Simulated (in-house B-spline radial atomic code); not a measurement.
RPA and G0W0 for Mt IV (Mt3+), [Rn] 5f14 6d5 7s1, highest spin, as one setting changes: the highest l of the empty states. Start: PBE0. A dash marks a level of low quasi-particle weight. Computed with an all-electron radial atomic-structure program (B-spline basis): all electrons, scalar-relativistic (spin-free one-electron X2C), finite nucleus, each spin shell either full or empty, empty states to the listed l with an (l + 1/2)⁻⁴ tail; G0W0 by contour deformation at full frequency.

The configuration is carried over from the isoelectronic series.

Without the two-electron picture change, the correlation of inner shells comes somewhat too large for so heavy an element.

RPA overbinds a lone outer s electron by self-correlation, and G0W0 tends to as well.

```json
{"highest l of the empty states": "5", "RPA summed (Eh)": "-8.4667", "RPA extrapolated (Eh)": "-10.271", "G0W0 level (eV)": "7s up -41.14"}
{"highest l of the empty states": "6", "RPA summed (Eh)": "-9.1417", "RPA extrapolated (Eh)": "-10.301", "G0W0 level (eV)": "7s up -41.15"}
{"highest l of the empty states": "7", "RPA summed (Eh)": "?", "RPA extrapolated (Eh)": "?", "G0W0 level (eV)": "?"}
{"highest l of the empty states": "8", "RPA summed (Eh)": "-9.7237", "RPA extrapolated (Eh)": "-10.231", "G0W0 level (eV)": "7s up -41.14"}
{"highest l of the empty states": "9", "RPA summed (Eh)": "-9.8511", "RPA extrapolated (Eh)": "-10.195", "G0W0 level (eV)": "7s up -41.14"}
{"highest l of the empty states": "10", "RPA summed (Eh)": "?", "RPA extrapolated (Eh)": "?", "G0W0 level (eV)": "?"}
{"highest l of the empty states": "11", "RPA summed (Eh)": "-9.9809", "RPA extrapolated (Eh)": "-10.151", "G0W0 level (eV)": "7s up -41.13"}
```

(1) What belongs in the row for 7?

(2) What belongs in the row for 10?

Answers

(1) RPA summed (Eh): -9.5097; RPA extrapolated (Eh): -10.262; G0W0 level (eV): 7s up -41.15.

(2) RPA summed (Eh): -9.9303; RPA extrapolated (Eh): -10.17; G0W0 level (eV): 7s up -41.13.

Run times: 7 timed runs behind this took 10 to 20 s of wall time each (median 15 s), on one thread (processor not recorded).
